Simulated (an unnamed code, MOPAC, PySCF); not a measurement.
Pair of molecules: GeH4 (SMILES [GeH4]) (first 5 atoms) with CH6Si (SMILES C[SiH3]); geometry from B3LYP-D3(BJ)/def2-TZVP.
(charge 0, multiplicity 1):
```xyz
13

Ge     0.1870    -0.1501     0.2054
H      0.7029    -1.1953     1.2046
H      0.8688    -0.3583    -1.1547
H      0.4969     1.2577     0.7319
H     -1.3327    -0.3117     0.0450
C     -1.2805     0.3308     3.9096
Si     0.4707    -0.0694     4.4523
H     -1.4430     1.4097     3.8847
H     -2.0057    -0.1043     4.5997
H     -1.4884    -0.0651     2.9145
H      1.4607     0.5862     3.5652
H      0.7077    -1.5328     4.4161
H      0.7007     0.4073     5.8383
```

Monomers are frozen at their geometry in the pair; levels with a basis set take the counterpoise correction. Rows marked so take none.

Correlated levels freeze the cores. Filled d and f shells under p-block atoms count as core. CBS(a, b) extrapolates the correlation energy as X⁻³ and adds the Hartree–Fock energy of set b. Rows in 3-21G, 6-31G*, LANL2DZ, STO-3G carry no dispersion term and start afresh at each structure (6-31G* with six Cartesian d functions); the Pople sets are all-electron and without relativity. LANL2DZ brings its own core potentials from Na on. The state reached by PM6, PM7 isn't checked; PM7 holds dispersion and hydrogen-bond terms.

Programs: unnamed code (Gaussian orbitals); MOPAC for PM6, PM7 (differences of heats of formation); PySCF for 3-21G rows, 6-31G* rows, LANL2DZ rows, STO-3G rows, the dispersion terms.

Other levels give for the interaction energy: PBE/def2-TZVPPD 0.02; B3LYP/def2-TZVPPD 1.02; B3LYP-D3(BJ)/def2-TZVPPD -1.45; wB97M-V/def2-TZVPPD -1.14; MP2/CBS(def2-SVPD, def2-TZVPPD) + ΔCCSD(T)/def2-SVPD -0.93 kcal/mol.

Common cheap choices:

| level | interaction energy (kcal/mol) | less -0.93 (MP2/CBS(def2-SVPD, def2-TZVPPD) + ΔCCSD(T)/def2-SVPD) |
|---|---|---|
| PM6 | 63.77 | 64.69 |
| PM7 | -0.93 | -0.01 |
| HF/STO-3G (no counterpoise) | 0.85 | 1.78 |
| BP86/6-31G* (no counterpoise) | 1.10 | 2.02 |
| B3LYP/3-21G (no counterpoise) | -0.58 | 0.35 |
| B3LYP/6-31G* | 1.10 | 2.03 |
| B3LYP/LANL2DZ (no counterpoise) | 0.90 | 1.83 |
| M06-2X/6-31G* (no counterpoise) | -1.35 | -0.42 |

The unnamed code is a program for electronic structure.
